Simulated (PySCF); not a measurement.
Open-shell species derived from `N#C[C@@H]1CO[C@H]1C#N`. All by UKS B3LYP (pcH-1 on C H N O) in PySCF, non-relativistic with spin–orbit coupling as a perturbation, on GFN2-xTB geometries; isolated species, one conformer each; SCF stability not tested. Couplings are magnitudes for isotopes of over 50 % abundance, averaged over nuclei equivalent by connectivity (but not across a short bond from an atom whose three angles sum to over 350°); populations are Mulliken's. The geometries weren't refined by DFT: couplings that depend on bond lengths, twists or pyramidal angles can differ widely from those at the functional's own minimum.

```tsv
species	change	⟨S²⟩	g1	g2	g3	largest spin population on	largest couplings
N#C[C]1CO[C@H]1C#N	H removed from sp3 C	0.765	2.0022	2.0032	2.0036	carbon bonded to 3 C (0.80)	1 × 1H 99 MHz, 1 × 1H 94 MHz, 1 × 1H 80 MHz, 1 × 14N 9 MHz
N#C[C]1OC[C@@H]1C#N	H removed from sp3 C	0.762	2.0021	2.0038	2.0047	carbon bonded to 2 C and O (0.65)	1 × 1H 63 MHz, 1 × 14N 9 MHz, 1 × 1H 7 MHz, 1 × 1H 7 MHz
```

(1) Predict the same entries for `N#C[C@@H]1[CH]O[C@H]1C#N` [radical] (H removed from sp3 C).

(2) How many first-order lines does each doublet give under fast tumbling, over what width, and where is its centre at 9.5 GHz?

Results:

(1) ⟨S²⟩: 0.754; g1: 2.0021; g2: 2.0034; g3: 2.0046; largest spin population on: carbon bonded to C, O and H (0.86); largest couplings: 1 × 1H 70 MHz, 1 × 1H 19 MHz, 1 × 1H 8 MHz. The largest Mulliken spin populations are on C4 (+0.86) and O5 (+0.15). The angles at C4 add up to 347.4°, so it is slightly pyramidal. (Numbering: [N:1]#[C:2][C@@H:3]1[CH:4][O:5][C@H:6]1[C:7]#[N:8] (hydrogens: H9 on C3; H10 on C4; H11 on C6).)

(2) 
| species | lines | width (mT) | centre (mT) |
| --- | --- | --- | --- |
| N#C[C@@H]1[CH]O[C@H]1C#N | 8 | 3.4 | 338.81 |
| N#C[C]1CO[C@H]1C#N | 24 | 10.4 | 338.87 |
| N#C[C]1OC[C@@H]1C#N | 24 | 3.4 | 338.78 |

Splittings under 0.05 mT aren't counted.

Run times: 3 timed runs behind this (inputs of 11 atoms) needed 36 to 67 s of wall time each, on one thread of various AMD EPYC, Arm Neoverse and Intel Xeon processors. The hosts were shared, so the times are rough.
